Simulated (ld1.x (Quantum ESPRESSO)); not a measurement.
How hard is this H (Z = 1) PAW potential?

ld1.x (Quantum ESPRESSO) 7.5 input, shortened:

```
&input
   title='H', zed=1., rel=0, dft='PBE', iswitch=3,
   config='1s1'
 /
 &inputp
   pseudotype=3, lpaw=.true., tm=.true., lloc=-1, rcloc=0.80,
   nlcc=.false.,
   which_augfun='PSQ', rmatch_augfun_nc=.true.
 /
2
1S  1  0   1.00   0.00  0.70  1.00  0.0
1S  1  0   0.00   4.00  0.70  1.00  0.0
 &test
   configts(1)='1s1'
 /
```

The pseudo-atom Hamiltonian at the reference potential is diagonalised in spherical Bessel functions j_l(qr) that vanish at 20 bohr, with q² up to the cutoff. All-electron valence levels (Ry): 1s -0.4772.

Question: How do the lowest levels (Ry) of each channel move with the cutoff, and are there ghosts?

Answer:

| cutoff (Ry) | s #1 | s #2 | p #1 | d #1 | d #2 | f #1 | f #2 | Σ f·Δε (mRy) |
| --- | --- | --- | --- | --- | --- | --- | --- | --- |
| 8 | -0.4309 | 0.0123 | 0.0295 | 0.0773 | 0.1847 | 0.1194 | 0.2591 | 46.3 |
| 10 | -0.4443 | 0.0116 | 0.0294 | 0.0773 | 0.1847 | 0.1194 | 0.2591 | 32.9 |
| 15 | -0.4614 | 0.0107 | 0.0294 | 0.0773 | 0.1847 | 0.1194 | 0.2591 | 15.8 |
| 18 | -0.4685 | 0.0103 | 0.0294 | 0.0773 | 0.1847 | 0.1194 | 0.2591 | 8.6 |
| 25 | -0.4736 | 0.0101 | 0.0294 | 0.0773 | 0.1847 | 0.1194 | 0.2591 | 3.5 |
| 30 | -0.4755 | 0.0100 | 0.0294 | 0.0773 | 0.1847 | 0.1194 | 0.2591 | 1.7 |
| 40 | -0.4769 | 0.0099 | 0.0294 | 0.0773 | 0.1847 | 0.1194 | 0.2591 | 0.3 |
| 45 | -0.4771 | 0.0099 | 0.0294 | 0.0773 | 0.1847 | 0.1194 | 0.2591 | 0.1 |
| 400 | -0.4772 | 0.0099 | 0.0294 | 0.0773 | 0.1847 | 0.1194 | 0.2591 | 0.0 |

Result: no extra level below or beside the all-electron valence levels (s, p, d, f tested); 10 mRy is reached at 18 Ry and 1 mRy at 35 Ry.

Timing: the calculation behind this needed 0.34 s of wall time on one thread (processor not recorded).
